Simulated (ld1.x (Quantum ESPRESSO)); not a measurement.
**polonium: TM pseudisation with PBE, fully relativistic reference atom.**

```
Element                 : polonium
Generator               : ld1.x (Quantum ESPRESSO) 7.5
Type                    : norm-conserving Troullier–Martins (Kleinman–Bylander form)
Functional              : PBE
Relativity              : fully relativistic
Frozen core             : [Xe] 4f14 5d10
Valence charge          : 6
Reference configuration : 6s2 6p4
Partial waves           : 6s (bound): rc 1.75 bohr; 6p (bound): rc 2.40 bohr; 6d channel at -0.15 Ry: rc 1.90 bohr
Local potential         : the d channel
Core correction         : none
```

Open shells are filled in proportion to 2j + 1 (rel_dist='average').

* Cutoffs needed: 30 Ry and 50 Ry (the cutoffs (Ry, on a coarse ladder) from which the occupation-weighted sum of valence levels, in a spherical-Bessel basis at the reference potential, stays within 10 and 1 mRy of its value at 400 Ry)
* Ghost test: ghost states, extra bound levels that the all-electron valence spectrum of the same l lacks: s at -752.5 eV, p1/2 at -382.9 eV, p3/2 at -381.5 eV; a true bound ghost makes a file unfit for plane-wave use (spherical-Bessel basis up to 400 Ry, 20 bohr box)
* Largest excitation error: -46 meV (all-electron minus pseudo) for 6s2 6p1, out of 7 test configurations

The calculation behind this took 3 s of wall time on one thread (processor not recorded).
